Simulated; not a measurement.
Reactions of H6O2SiSn (`[OH][SnH2][O][SiH3]`).

Calculated with an electronic-structure code (gas phase, PBE0-D4/def2-TZVP geometries, no zero-point term in ΔE). CCSD(T)/CBS is the MP2 limit (def2-TZVPP, def2-QZVPP) plus CCSD(T) − MP2 in def2-TZVPP, frozen cores. This one scheme is used for every species. DFT in def2-TZVPP. No spin–orbit coupling; open shells (•) take unrestricted orbitals. Elements past krypton have def2 core potentials. For I, Sb, Sn outer-core shells are correlated without core-valence functions, which leaves a few kJ/mol of doubt a bond. Each species was taken in one conformer, which may not be the lowest.

```tsv
reaction	ωB97M-V (kJ/mol)	HF/CBS(def2) (kJ/mol)	CCSD(T)/CBS(def2) (kJ/mol)
`[OH][SnH2][O][SiH3]` + `[SiH3][NH][SbH2]` → `[OH][SnH2][NH][SiH3]` + `[SiH3][O][SbH2]`	13	14	14
`[OH][SnH2][O][SiH3]` + `OB[SiH3]` → `[SiH3]BO[SiH3]` + `[OH][SnH2][OH]`	23	24	23
`[OH][SnH2][O][SiH3]` + `COB(O)F` → `COB(F)O[SiH3]` + `[OH][SnH2][OH]`	14	17	15
`[OH][SnH2][O][SiH3]` + `[OH][Sn][O][SiH3]` → `[SiH3][O][Sn][O][SiH3]` + `[OH][SnH2][OH]`	0	1	0
`[OH][SnH2][O][SiH3]` + `NB(F)F` → `FB(F)N[SiH3]` + `[OH][SnH2][OH]`	59	73	61
`[OH][SnH2][O][SiH3]` → `[OH]`• + `[SiH3][O][SnH2]`•	399	264	419
`[OH][SnH2][O][SiH3]` + CH₃OH → `O[CH2][SnH2][OH]` + `O[SiH3]`	75	95	79
`[OH][SnH2][O][SiH3]` + `F[SiH](Cl)I` → `[SiH3][O][SnH2][Cl]` + `O[SiH](F)I`	-86	-103	-83
`[OH][SnH2][O][SiH3]` + `N=C(O)[SiH3]` → `[OH][SnH2][OH]` + `N=C([SiH3])O[SiH3]`	20	33	22
`[OH][SnH2][O][SiH3]` + CH₃OH → `C[O][SnH2][OH]` + `O[SiH3]`	27	33	28
```

Largest T1 diagnostic: 0.016, for `[OH][Sn][O][SiH3]`.

Wall times of runs on species here (2 to 12 atoms): PBE0-D4/def2-TZVPP single point (24 runs), 0.41 to 8 s each on 2 to 4 threads, plus one NVIDIA H100 GPU for one of the runs; CCSD(T)/def2-TZVPP single point (24 runs), 1.1 s to 9.7 min each on 2 to 4 threads, plus one NVIDIA H100 GPU for 2 of the runs. They ran on various AMD EPYC, Arm Neoverse and Intel Xeon processors (where recorded). Some hosts and some GPUs were shared, and the program was a development build.
